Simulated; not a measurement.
Reactions of FGeH₇Si₂ (`[F][GeH2][SiH2][SiH3]`).

Computed with an electronic-structure code on PBE0-D4/def2-TZVP structures; ΔE is electronic, products minus reactants. CBS: MP2 limit from def2 TZ/QZ plus the TZ coupled-cluster correction, frozen cores. This one scheme is used for every species. DFT in def2-TZVPP. B3LYP here is the variant with VWN-RPA as its local correlation; programs differ in this. Open shells (•) are unrestricted, without spin–orbit coupling. Elements past krypton have def2 core potentials. For Ge, Te outer-core shells are correlated without core-valence functions, which leaves a few kJ/mol of doubt a bond. Scalar relativity is left out up to krypton. Each species was taken in one conformer, which may not be the lowest.

```csv
reaction,B2PLYP (eV),B3LYP-D4 (eV),MP2/CBS(def2) (eV)
`[F][GeH2][SiH2][SiH3]` → `[F][GeH2]`• + `[SiH2][SiH3]`•,3.07,3.07,3.37
`[F][GeH2][SiH2][SiH3]` + `[SiH3][GeH3]` → `[SiH3][SiH2][GeH2][SiH2][GeH3]` + H–F,0.37,0.25,0.06
`[F][GeH2][SiH2][SiH3]` + CH₃NH₂ → `C[NH][GeH2][F]` + `[SiH3][SiH3]`,-0.10,-0.03,-0.13
`[F][GeH2][SiH2][SiH3]` + H₂O → `[OH][GeH2][SiH2][SiH3]` + H–F,0.40,0.41,0.32
`[F][GeH2][SiH2][SiH3]` + H₂Te → `[SiH3][TeH]` + `[F][GeH2][SiH3]`,-0.53,-0.48,-0.64
`[F][GeH2][SiH2][SiH3]` + H–F → `[F][GeH2][F]` + `[SiH3][SiH3]`,-0.63,-0.53,-0.48
`[F][GeH2][SiH2][SiH3]` + H₂ → `[SiH3][SiH2][GeH3]` + H–F,0.36,0.38,0.29
```

Task: Give the CCSD(T)/CBS values in the same order. (Estimate.)

Result: The calculation gave: 3.33, 0.11, -0.08, 0.35, -0.53, -0.47, 0.26 eV.

Largest T1 diagnostic: 0.015, for `[SiH2][SiH3]`•.

Wall times of runs on species here (2 to 17 atoms): PBE0-D4/def2-TZVPP single point (17 runs), 0.05 to 7 s each on 2 to 4 threads, plus one NVIDIA H100 GPU for one of the runs; PBE0-D4/def2-TZVP vibrational analysis (15 runs), 0.15 s to 3.4 min each on 2 to 4 threads. They ran on various AMD EPYC, Arm Neoverse and Intel Xeon processors (where recorded). Some hosts and some GPUs were shared, and the program was a development build.
